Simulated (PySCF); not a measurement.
Species: In(CNMe)Me3, C5H12InN.
Bonds: In1–C2, In1–C8, In1–C12, In1–C16, C2–N3, N3–C4. Hydrogens: H5, H6, H7 on C4; H9, H10, H11 on C8; H13, H14, H15 on C12; H17, H18, H19 on C16.

Theory: PBE0-D3(BJ)/def2-SVP geometry optimisation, gas phase, def2 core potentials past Kr (PySCF 2.14.0).

**Question.** How far are the bound atoms from In1?

**Answer.** 4 atoms: C8 2.186 Å, C16 2.187 Å, C12 2.187 Å, C2 2.477 Å. The nearest atom not counted as bound is H9, at 2.76 Å (others tie with it).

**Question.** List the angles at In1.

**Answer.** 
```json
{"angle": "C8–In1–C16", "degrees": "119.3", "distance of the outer atoms (Å)": "3.77"}
{"angle": "C8–In1–C12", "degrees": "118.9", "distance of the outer atoms (Å)": "3.77"}
{"angle": "C12–In1–C16", "degrees": "118.3", "distance of the outer atoms (Å)": "3.76"}
{"angle": "C2–In1–C8", "degrees": "96.9", "distance of the outer atoms (Å)": "3.50"}
{"angle": "C2–In1–C12", "degrees": "96.0", "distance of the outer atoms (Å)": "3.47"}
{"angle": "C2–In1–C16", "degrees": "96.0", "distance of the outer atoms (Å)": "3.47"}
```

**Question.** Describe the arrangement about In1 in numbers.

**Answer.** Angles from 96.0° to 119.3°; τ4 = (360° − α − β)/141° = 0.86 with α and β the two widest (0 for a square, 1 for a tetrahedron). The In–C distances aren't all alike: 2.186 to 2.477 Å.

**Question.** What are the other bond lengths?

**Answer.** C2–N3 1.164 Å; N3–C4 1.408 Å; C4–H5, C4–H6, C4–H7 1.099 Å; C8–H9 and 8 like bonds 1.101 Å.

**Question.** Give some angles away from the centre.

**Answer.** In1–C2–N3 177.6°, C2–N3–C4 179.5°.

Point group: near C3v, missed by 0.24 Å at most; the miss may be what the optimiser left on a soft mode. Charge 0, singlet. No PBE0-D3(BJ)/def2-SVP frequencies stand behind this structure, so it isn't proved a minimum.

Time and hardware: the PBE0-D3(BJ)/def2-SVP geometry optimisation behind this (19 atoms in its input) took 2.2 min on one thread of Arm Neoverse V2, with a peak memory of 0.72 GiB. The host was shared with other jobs.
